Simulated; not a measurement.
Problem. The mean radii <r> (bohr) of the occupied orbitals of an atom or ion are listed with their occupations. Calculated with a radial shooting solver on a logarithmic mesh with Libxc functionals: scalar-relativistic Kohn-Sham, PBE, spin-polarised, spherical densities, finite nucleus; Fermi nuclear charge, rms radius of each element as measured or else 0.836 A^(1/3) + 0.57 fm.

| orbital | occ. | <r> |
|---|---|---|
| 1s up | 1 | 0.01161 |
| 1s down | 1 | 0.01161 |
| 2s up | 1 | 0.04832 |
| 2s down | 1 | 0.04832 |
| 2p up | 3 | 0.04638 |
| 2p down | 3 | 0.04638 |
| 3s up | 1 | 0.1193 |
| 3s down | 1 | 0.1193 |
| 3p up | 3 | 0.1232 |
| 3p down | 1 | 0.1232 |

Name the element and its charge. Open shells, if any, are filled with parallel spins first.

Solution. Z = 102, nobelium, charge +86: No86+ in [Ne] 3s2 3p4. The 1s radius gives Z: for a bare nucleus <r> = (2 gamma + 1)/(2Z) with gamma = sqrt(1 - (Z/c)^2), 0.01145 bohr for Z = 102, and screening makes it slightly larger (0.01161 here). The occupations add up to 16, and the charge is Z minus that.

The run behind this needed 0.12 s on one thread (processor not recorded).
